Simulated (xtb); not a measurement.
xtb input (GFN1-xTB):

```bash
xtb mol.xyz --gfn 1 --opt tight --chrg 0 --uhf 1
```
mol.xyz:
```
3

N     -0.00019178     0.02806202    -0.31964963
O      1.09765687    -0.02347822     0.13820486
O     -1.09748907    -0.00107604     0.14148857
```

End of the output:

```
         :::::::::::::::::::::::::::::::::::::::::::::::::::::
         ::                     SUMMARY                     ::
         :::::::::::::::::::::::::::::::::::::::::::::::::::::
         :: total energy             -12.410366483616 Eh    ::
         :: gradient norm              0.000333042065 Eh/a0 ::
         :: HOMO-LUMO gap              2.072969506228 eV    ::
         ::.................................................::
         :: SCC energy               -12.463113863697 Eh    ::
         :: -> electrostatic           0.046991724388 Eh    ::
         :: repulsion energy           0.053080962171 Eh    ::
         :: dispersion energy         -0.000333582090 Eh    ::
         :: halogen bond corr.         0.000000000000 Eh    ::
         :: add. restraining           0.000000000000 Eh    ::
         :: total charge              -0.000000000000 e     ::
         :::::::::::::::::::::::::::::::::::::::::::::::::::::

           -------------------------------------------------
          |                Property Printout                |
           -------------------------------------------------

    * Orbital Energies and Occupations

         #    Occupation            Energy/Eh            Energy/eV
      -------------------------------------------------------------
         1        2.0000           -0.9635588             -26.2198
         2        2.0000           -0.8939671             -24.3261
         3        2.0000           -0.7597663             -20.6743
         4        2.0000           -0.7220335             -19.6475
         5        2.0000           -0.7110439             -19.3485
         6        2.0000           -0.6879913             -18.7212
         7        2.0000           -0.5957806             -16.2120
         8        2.0000           -0.5821523             -15.8412
         9        1.0000           -0.4327341             -11.7753 (HOMO)
        10                         -0.3565539              -9.7023 (LUMO)
        11                          0.3367778               9.1642
        12                          0.5905223              16.0689
      -------------------------------------------------------------
                  HL-Gap            0.0761802 Eh            2.0730 eV
             Fermi-level           -0.4510436 Eh          -12.2735 eV

  Mulliken/CM5 charges         n(s)   n(p)   n(d)
     1N     0.66522  0.55919   1.335  3.000  0.000
     2O    -0.33261 -0.27960   1.729  4.604  0.000
     3O    -0.33261 -0.27960   1.729  4.604  0.000

Wiberg/Mayer (AO) data.
largest (>0.10) Wiberg bond orders for each atom

 ---------------------------------------------------------------------------
     #   Z sym  total        # sym  WBO       # sym  WBO       # sym  WBO
 ---------------------------------------------------------------------------
     1   7 N    3.409 --     2 O    1.705     3 O    1.705
     2   8 O    2.038 --     1 N    1.705     3 O    0.333
     3   8 O    2.038 --     1 N    1.705     2 O    0.333
 ---------------------------------------------------------------------------

Topologies differ in total number of bonds
Writing topology from bond orders to xtbtopo.mol

 dipole moment from electron density (au)
     X       Y       Z
  -0.0003   0.0506  -0.5769  total (Debye):    1.472

           -------------------------------------------------
          |                Geometry Summary                 |
           -------------------------------------------------

      molecular mass/u    :       46.0055130
   center of mass at/Å    :       -0.0000001       0.0000203      -0.0002309
  moments of inertia/u·Å² :        0.2016740E+01   0.3774489E+02   0.3976163E+02
rotational constants/cm⁻¹ :        0.8358853E+01   0.4466203E+00   0.4239674E+00

 * 2 selected distances

     #   Z          #   Z                                           value/Å
     1   7 N        2   8 O                                       1.1775317 (min)
     1   7 N        3   8 O                                       1.1775317 (max)

 * 1 distinct bonds (by element types)

   Z      Z             #   av. dist./Å        max./Å        min./Å
Note: The following floating-point exceptions are signalling: IEEE_DENORMAL
normal termination of xtb
   7 N    8 O           2     1.1775317     1.1775317     1.1775317

optimized geometry written to: xtbopt.xyz

           -------------------------------------------------
          | TOTAL ENERGY              -12.410366483616 Eh   |
          | GRADIENT NORM               0.000333042065 Eh/α |
          | HOMO-LUMO GAP               2.072969506228 eV   |
           -------------------------------------------------

------------------------------------------------------------------------
------------------------------------------------------------------------
 total:
 SCF:
 ANC optimizer:
```
